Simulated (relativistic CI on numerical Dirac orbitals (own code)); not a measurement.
**Level scheme of Np⁸⁸⁺**

Calculated at this level of theory: Dirac-Coulomb-Breit CI, separate exchange-only KLI orbitals for each configuration, QED by a radiative potential, unscaled Slater integrals (own radial code, finite nucleus).

CI space (outside the closed core 1s2): 2s²2p, 2s2p², 2p³, 2s²3s, 2s²3p, 2p²3s, 2s²3d, 2p²3p, 2p²3d, 2s2p3s, 2s2p3p, 2s2p3d, 2s²4s, 2s²4p, 2s²4d, 2s²4f. Levels of other configurations are missing.

The lowest level is 2s²2p ²P°1/2, with 100 % of that term; Hund's rules for 2s²2p give ²P° with J = 1/2, in agreement.

```
No.  Configuration  Term    J   E (Ry)    %  Next component (%)  Landé g  jj configuration (%)
  1          2s²2p   ²P°  1/2     0.00  100                        0.579           2p1/2 (100)
  2          2s2p²    ⁴P  1/2    30.69   47               33 ²S    1.948      2s 2p1/2^2 (100)
  3          2s²2p   ²P°  3/2   317.05   99           1 2p³ ²P°    1.274            2p3/2 (99)
  4          2s2p²    ⁴P  3/2   338.84   89                8 ²D    1.587  2s 2p1/2 2p3/2 (100)
  5          2s2p²    ²D  5/2   342.02   65               35 ⁴P    1.269  2s 2p1/2 2p3/2 (100)
  6          2s2p²    ²D  3/2   349.94   60               39 ²P    0.954  2s 2p1/2 2p3/2 (100)
  7          2s2p²    ²P  1/2   349.98   68               32 ⁴P    1.276  2s 2p1/2 2p3/2 (100)
  8            2p³   ²P°  3/2   381.22   49              27 ²D°    1.280            2p3/2 (99)
  9          2s2p²    ⁴P  5/2   657.30   65               35 ²D    1.397      2s 2p3/2^2 (100)
 10          2s2p²    ²S  1/2   668.55   67               21 ⁴P    1.899      2s 2p3/2^2 (100)
 11          2s2p²    ²P  3/2   668.60   57               33 ²D    1.146      2s 2p3/2^2 (100)
 12            2p³   ⁴S°  3/2   692.96   56              44 ²D°    1.413   2p1/2 2p3/2^2 (100)
 13            2p³   ²D°  5/2   694.47  100                        1.135   2p1/2 2p3/2^2 (100)
 14            2p³   ²P°  1/2   700.68  100                        0.579   2p1/2 2p3/2^2 (100)
 15            2p³   ²P°  3/2  1014.67   51              28 ²D°    1.269         2p3/2^3 (100)
 16          2s²3s    ²S  1/2  1363.14   98          1 2p²3s ²S    1.965               3s (98)
 17          2s²3p   ²P°  1/2  1372.83   97        1 2s2p3s ²P°    0.639            3p1/2 (97)
 18         2s2p3s   ⁴P°  1/2  1383.78   86              13 ²P°    2.343      2s 2p1/2 3s (99)
 19         2s2p3s   ⁴P°  3/2  1386.25   57              43 ²P°    1.492     2s 2p1/2 3s (100)
 20         2s2p3s   ²P°  1/2  1389.91   96               3 ⁴P°    0.631      2s 2p1/2 3s (99)
 21         2s2p3p    ⁴D  1/2  1391.87   72               22 ²P    0.232  2s 2p1/2 3p1/2 (100)
 22         2s2p3p    ⁴D  3/2  1394.28   38               36 ²D    1.047  2s 2p1/2 3p1/2 (100)
 23         2s2p3p    ⁴P  1/2  1399.83   44               32 ²S    1.863   2s 2p1/2 3p1/2 (99)
 24          2p²3s    ⁴P  1/2  1419.68   44               32 ²S    1.967       2p1/2^2 3s (98)
 25          2p²3p   ²P°  1/2  1427.00   46              37 ⁴D°    0.630    2p1/2^2 3p1/2 (98)
 26          2s²3p   ²P°  3/2  1466.49   99         1 2p²3p ²P°    1.308            3p3/2 (99)
 27          2s²3d    ²D  3/2  1471.79   98          1 2p²3d ²D    0.774            3d3/2 (98)
 28         2s2p3p    ⁴P  3/2  1487.03   32               26 ⁴D    1.377  2s 2p1/2 3p3/2 (100)
 29         2s2p3p    ²D  5/2  1489.59   41               39 ⁴D    1.283   2s 2p1/2 3p3/2 (97)
 30         2s2p3p    ²D  3/2  1490.29   41               26 ²P    1.222  2s 2p1/2 3p3/2 (100)
 31         2s2p3p    ²P  1/2  1490.59   45               29 ²S    1.341  2s 2p1/2 3p3/2 (100)
 32         2s2p3d   ⁴F°  3/2  1491.33   67              17 ²D°    0.579  2s 2p1/2 3d3/2 (100)
 33         2s2p3d   ²F°  5/2  1494.05   38              36 ⁴F°    0.971  2s 2p1/2 3d3/2 (100)
 34          2s²3d    ²D  5/2  1494.81   96         1 2s2p3p ⁴D    1.179            3d5/2 (96)
 35         2s2p3d   ²P°  3/2  1495.53   30              26 ²D°    1.105  2s 2p1/2 3d3/2 (100)
 36         2s2p3d   ⁴D°  1/2  1495.89   52              43 ²P°    0.451  2s 2p1/2 3d3/2 (100)
 37         2s2p3d   ⁴P°  5/2  1514.79   32              31 ⁴D°    1.285  2s 2p1/2 3d5/2 (100)
 38         2s2p3d   ²F°  7/2  1517.39   43              35 ⁴F°    1.199  2s 2p1/2 3d5/2 (100)
 39         2s2p3d   ²P°  3/2  1518.30   35              30 ²D°    1.152   2s 2p1/2 3d5/2 (88)
 40         2s2p3d   ²F°  5/2  1518.45   44              28 ²D°    1.070  2s 2p1/2 3d5/2 (100)
 41          2p²3p   ²P°  3/2  1522.59   31              17 ⁴D°    1.291    2p1/2^2 3p3/2 (87)
 42          2p²3d    ²D  3/2  1526.12   43               31 ⁴F    0.773    2p1/2^2 3d3/2 (99)
 43          2p²3d    ²D  5/2  1549.73   37               17 ⁴D    1.176    2p1/2^2 3d5/2 (99)
 44         2s2p3s   ⁴P°  5/2  1701.96  100                        1.540     2s 2p3/2 3s (100)
 45         2s2p3s   ²P°  3/2  1704.95   74              26 ⁴P°    1.363     2s 2p3/2 3s (100)
```

Energies count from the lowest computed level; ° marks odd parity. Filled j subshells are mostly left out of the jj labels.

The mean weight of the leading LS term, summed over parents, in these 45 levels is 63 %, and that of the leading jj configuration (from the same eigenvectors) 99 %, so the LS labels are nominal.

At this charge energies of transitions that change n are usually good to better than 1 %, and those within a shell (Δn = 0) to a few per cent.

LS names give the leading component of a level, which can be under half, so a name can repeat, a term be missing and a line seem to break the LS rules.

The calculation behind this needed 0.66 s of wall time on one thread (processor not recorded).
